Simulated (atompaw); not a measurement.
## Pseudopotential generation for selenium (Se): PAW (atompaw), PBE, scalar-relativistic.

```json
{"Element": "Se (Z = 34)", "Generator": "atompaw 4.2.0.5", "Type": "PAW", "Functional": "PBE", "Relativity": "scalar-relativistic", "Frozen core": "[Ar]", "Valence charge": "16", "Reference configuration": "3d10 4s2 4p4", "Partial waves": "4s (bound): rc 1.85 bohr; 4s channel at -0.05 Ry: rc 1.60 bohr; 4p (bound): rc 1.85 bohr; 4p channel at 0.05 Ry: rc 1.85 bohr; 3d (bound): rc 0.75 bohr; 3d channel at -2.05 Ry: rc 0.75 bohr", "Local potential": "troulliermartins scheme with l = 3 at 1 Ry, radius 1.50 bohr", "Core correction": "smooth core density matched at 1.25 bohr", "Augmentation charge": "sinc compensation charge, radius 1.70 bohr; PAW radius 1.85 bohr; waves and projectors: modrrkj vanderbiltortho"}
```

Is a potential produced?

No. atompaw 4.2.0.5 stopped with "atompaw: The overlap operator has at least one negative eigenvalue!": the overlap operator built from these waves and projectors is not positive definite.

The atompaw run behind this lasted 6.5 s of wall time on one thread (processor not recorded).
